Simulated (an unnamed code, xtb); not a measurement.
# Relative energy of two isomers of C4H8FNO

Structure a: `CC[C@H](F)C(N)=O`, a singlet. Structure b: `CNC(=O)[C@H](C)F`, a singlet. Both are isolated molecules in the gas phase, relaxed with PBE0-D3(BJ)/def2-SVP; each stands in its lowest conformer found.

Runs give these differences E(b) − E(a): GFN2-xTB −0.089 eV; HF/STO-3G +0.017 eV (at GFN2-xTB geometries); r2SCAN-D4/def2-SVP +0.157 eV (at GFN2-xTB geometries).

Which of the two would you expect CCSD(T)/def2-SVP + ΔMP2/def2-TZVPP electronic energies to favour?

Structure a; the calculation gives E(b) − E(a) = +0.211 eV.

How the difference moves with the method:

```csv
level,geometry,E(b) − E(a) (eV),departure from the last row (eV),"job, with rough time for the two"
GFN2-xTB,GFN2-xTB,−0.089,−0.299,optimisation
HF/STO-3G,GFN2-xTB,+0.017,−0.193,"single point, 0.34 s"
r2SCAN-D4/def2-SVP,GFN2-xTB,+0.157,−0.054,"single point, 3.5 s"
PBE0-D3(BJ)/def2-SVP,PBE0-D3(BJ)/def2-SVP,+0.157,−0.053,"optimisation, 49 s"
HF/def2-SVP,PBE0-D3(BJ)/def2-SVP,+0.163,−0.047,part of the CCSD(T) run
MP2/def2-SVP,PBE0-D3(BJ)/def2-SVP,+0.196,−0.015,part of the CCSD(T) run
CCSD(T)/def2-SVP,PBE0-D3(BJ)/def2-SVP,+0.173,−0.038,single point
CCSD(T)/def2-SVP + ΔMP2/def2-TZVPP,PBE0-D3(BJ)/def2-SVP,+0.211,,"single point, 80 s"
```

As drawn, b has 1 C–N, 1 C–H in place of 1 C–C, 1 N–H.

GFN2-xTB puts the two in the other order. HF/STO-3G finds them nearly level. The largest departure from CCSD(T)/def2-SVP + ΔMP2/def2-TZVPP is that of GFN2-xTB, 0.299 eV. The last row adds to CCSD(T) the change of the MP2 difference between the two basis sets, here +0.038 eV.

With thermal terms from frequencies at re-optimised GFN2-xTB minima (ideal gas, soft modes damped towards free rotors, one conformer each, 298.15 K, 1 atm): on the last row, ΔE + ΔZPE = +0.197, ΔH = +0.204, ΔG = +0.190 eV.

The correlated steps freeze 7 core orbitals. Run with the unnamed code, xtb 6.7.1; the last row on 4 threads of Arm Neoverse V1 on a shared host.
